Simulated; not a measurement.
A set of 12 reactions (bond dissociation), with CCSD(T)/CBS values in kJ/mol:

```tsv
reaction	ΔE
`CO[SiH2]O[SiH](O)O` → `[O][SiH](O)O`• + `CO[SiH2]`•	610.6
`N[Si](F)(F)[SiH3]` → `N[Si](F)F`• + `[SiH3]`•	349.1
`O[SiH](O)C[SiH](O)Cl` → `[CH2][SiH](O)O`• + `O[SiH]Cl`•	434.8
`[OH][InH][Br]` → `[Br][InH]`• + `[OH]`•	390.1
`FCN[SiH3]` → `[CH2]F`• + `[NH][SiH3]`•	442.3
`[OH][SnH3]` → `[OH]`• + `[SnH3]`•	406.8
`[F][Ge]([F])([F])[SiH3]` → `[F][Ge]([F])[F]`• + `[SiH3]`•	349.7
`[F][Ge]([F])([F])[Br]` → Br• + `[F][Ge]([F])[F]`•	379.9
`O[SiH2]C[SiH2]S` → `[CH2][SiH2]O`• + `[SiH2]S`•	383.9
`O[SiH](O)[GeH3]` → `[GeH3]`• + `O[SiH]O`•	328.0
`[OH][InH][Br]` → H• + `[OH][In][Br]`•	300.5
`[F][InH][SeH]` → `[F][InH]`• + `[SeH]`•	313.6
```

Calculated with an electronic-structure code (gas phase, PBE0-D4/def2-TZVP geometries, no zero-point term in ΔE). CCSD(T)/CBS adds triple-zeta CCSD(T) − MP2 to the extrapolated MP2 energy (def2 sets, frozen cores). This one scheme is used for every species, atoms too. Functionals use def2-TZVPP. B3LYP here is the variant with VWN-RPA as its local correlation; programs differ in this. No spin–orbit coupling; open shells (•) take unrestricted orbitals. Spin–orbit coupling would lower the free atoms: clearly for Br. Elements past krypton have def2 core potentials. For Br, Ge, In, Se, Sn outer-core shells are correlated without core-valence functions, so the limit isn't a true one: a few kJ/mol of doubt a bond, and 10 to 20 or more in all where bonds break to atoms. Scalar relativity is left out up to krypton. One conformer a species, not always the lowest.

Q: Give the mean, mean absolute and largest difference (level minus CCSD(T)/CBS, kJ/mol) for: PBE-D4, r2SCAN-D4, PBE0-D4, B3LYP-D4, ωB97X-V, ωB97M-V, B2PLYP, PBE0, HF/def2-TZVPP, CCSD(T)/def2-TZVPP, HF/def2-QZVPP, MP2/def2-QZVPP, SCS-MP2/def2-QZVPP, MP2/CBS(def2). (Best estimate.)

A: The calculation gave: 
```csv
level,mean,mean absolute,largest
PBE-D4,-25.2,25.2,-50.8
r2SCAN-D4,-32.1,32.1,-44.0
PBE0-D4,-23.2,23.2,-39.2
B3LYP-D4,-30.3,30.3,-42.1
ωB97X-V,-7.5,8.3,-19.3
ωB97M-V,-10.1,11.5,-28.7
B2PLYP,-25.7,25.7,-33.1
PBE0,-29.8,29.8,-49.6
HF/def2-TZVPP,-122.8,122.8,-165.8
CCSD(T)/def2-TZVPP,-13.9,13.9,-22.1
HF/def2-QZVPP,-123.2,123.2,-163.9
MP2/def2-QZVPP,9.5,14.7,29.7
SCS-MP2/def2-QZVPP,3.7,6.5,15.5
MP2/CBS(def2),15.6,17.6,36.1
```

The largest T1 diagnostic in the set is 0.021, for `[F][InH]`• (customary mark 0.045).

CCSD(T)/CBS is a level of theory with its own doubt, and the functionals carry their triple-zeta basis error, so these figures describe this set and don't rank the functionals.

Wall-clock times of runs on species here (2 to 15 atoms): PBE-D4/def2-TZVPP single point (30 runs), 0.55 to 13 s each on 2 to 4 threads, plus one NVIDIA H100 GPU for 2 of the runs; B3LYP-D4/def2-TZVPP single point (30 runs), 0.36 to 16 s each on 2 to 4 threads, plus one NVIDIA H100 GPU for 2 of the runs; B97M-V/def2-TZVPP single point (26 runs), 0.96 to 40 s each on 2 to 4 threads; MP2/def2-QZVPP single point (19 runs), 3.4 to 70 s each on 2 to 4 threads, plus one NVIDIA H100 GPU for 3 of the runs; PBE0-D4/def2-TZVP relaxation (30 runs), 1.4 s to 4.1 min each on 2 to 4 threads, plus one NVIDIA H100 GPU for 2 of the runs; PBE0-D4/def2-TZVP vibrational analysis (26 runs), 2.7 s to 2.4 min each on 2 to 4 threads. They ran on AMD EPYC 7R13 or Arm Neoverse V1 (where recorded). Some hosts and some GPUs were shared, and the program was a development build.
